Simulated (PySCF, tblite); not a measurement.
Compound: C2H6Si2.
Bonds: Si1–C2, C2–C3 (triple), C3–Si4. Hydrogens: H5, H6, H7 on Si1; H8, H9, H10 on Si4.

Computed with GFN2-xTB (tblite), gas phase: Langevin dynamics at 200 K from the optimised GFN2-xTB geometry, time step 0.5 fs, friction 0.01 fs⁻¹, 2000 steps. Over the second half of the run the saved frames average 190 K.

Frame at 250 fs, instantaneous temperature 168 K:
```
atom  x, y, z in Å
Si1     2.322   -0.272    0.121
C2      0.518   -0.194    0.400
C3     -0.664   -0.136    0.594
Si4    -2.440    0.035    0.279
H5      2.702   -1.548   -0.351
H6      2.652    0.739   -0.910
H7      2.963    0.012    1.431
H8     -2.801   -0.950   -0.744
H9     -2.757    1.444   -0.110
H10    -3.220   -0.291    1.469
```

Frame at 425 fs, instantaneous temperature 128 K:
```
atom  x, y, z in Å
Si1     2.405   -0.230    0.225
C2      0.536   -0.332    0.148
C3     -0.688   -0.165    0.202
Si4    -2.480   -0.323    0.435
H5      2.818   -1.321    1.103
H6      2.926   -0.673   -1.079
H7      2.527    1.120    0.738
H8     -2.857   -1.655    0.851
H9     -3.117   -0.087   -0.893
H10    -2.868    0.675    1.414
```

Frame at 625 fs, instantaneous temperature 222 K:
```
atom  x, y, z in Å
Si1     2.503   -0.429    0.297
C2      0.687   -0.547    0.469
C3     -0.490   -0.368    0.414
Si4    -2.353   -0.258    0.565
H5      2.909   -1.429   -0.804
H6      2.985    0.949   -0.029
H7      3.186   -0.737    1.502
H8     -3.004   -1.435    1.108
H9     -2.851   -0.058   -0.823
H10    -2.701    0.966    1.435
```

Frame at 800 fs, instantaneous temperature 142 K:
```
atom  x, y, z in Å
Si1     2.319   -0.309    0.242
C2      0.482   -0.190    0.501
C3     -0.700   -0.089    0.572
Si4    -2.517   -0.116    0.784
H5      2.542   -0.344   -1.164
H6      2.928    0.909    0.710
H7      2.799   -1.455    1.016
H8     -3.135   -1.401    0.397
H9     -3.006    0.894   -0.154
H10    -2.603    0.293    2.148
```

Frame at 1000 fs, instantaneous temperature 167 K:
```
atom  x, y, z in Å
Si1     1.873    0.077    0.000
C2      0.121    0.247    0.393
C3     -1.089    0.144    0.513
Si4    -2.837   -0.383    0.655
H5      1.978   -0.230   -1.437
H6      2.578    1.362    0.263
H7      2.210   -1.042    0.920
H8     -3.466   -0.314   -0.648
H9     -3.577    0.546    1.512
H10    -2.858   -1.691    1.304
```

Question: What do single points at PBE0/def2-SVPD (PySCF, gas phase, TDDFT, vertical, frozen core in the response) give on these frames?

Answer: 
```csv
t (fs),GFN2-xTB E above start (eV),DFT E above lowest frame (eV),HOMO (eV),LUMO (eV),dipole (D),S1 (eV),f(S1)
250,0.16,0.00,-8.24,-0.65,0.54,5.68,0.000
425,0.23,0.12,-7.93,-0.65,0.91,5.39,0.000
625,0.24,0.08,-8.30,-0.81,0.39,5.65,0.001
800,0.17,0.13,-8.10,-0.44,0.38,5.79,0.001
1000,0.19,0.01,-8.07,-0.70,0.64,5.47,0.000
```

The two levels order the frames alike by energy but for pairs within 0.08 eV at one level; measured from each level's lowest frame they differ by 0.12 eV at most. The HOMO–LUMO gap runs from 7.28 to 7.66 eV. These are instantaneous structures, not minima.

The cost below is that of the whole dynamics run. Hardware: one thread, Intel Xeon Platinum 8488C (x86_64), no GPU (shared host). Cost: 6.5 s, 0.18 GiB resident at most.
